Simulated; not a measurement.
Results of a calculation; reference values are marked as such.
Q: These are the eigenvalues of the occupied orbitals of an atom or ion with whole-number occupations (eV). Code: a radial shooting solver on a logarithmic mesh with Libxc functionals. Model: scalar-relativistic Kohn-Sham, r2SCAN, spin-unpolarised, spherical densities, finite nucleus; meta-GGA in the generalised Kohn-Sham scheme; Fermi nuclear charge, rms radius of each element as measured or else 0.836 A^(1/3) + 0.57 fm.

orbital  eigenvalue
1s        -161803.0
2s        -31981.48
2p        -25063.62
3s        -8429.980
3p        -6559.349
3d        -5259.178
4s        -2326.683
4p        -1718.079
4d        -1220.155
4f        -734.0205
5s        -564.6045
5p        -367.8419
5d        -192.6085
6s         -93.2406
6p         -45.6118
5f         -31.8338
7s         -12.4209
6d          -9.5092
7f          -0.3223

Which element is it, and in what charge state? The configuration may be excited.

A: Z = 105, dubnium, charge 0: Db in [Rn] 5f14 6d2 7s2 7f1. The list shows which subshells hold electrons but not how many an open one holds; the 1s level, -5946.2 hartree, gives Z - s = 109.1 by -(Z - s)^2/2, which with screening and relativity narrows Z to a few neighbours, and the depths of the outer levels then fix element, charge and occupations together.

The calculation behind this took 0.43 s of wall time on one thread (processor not recorded).
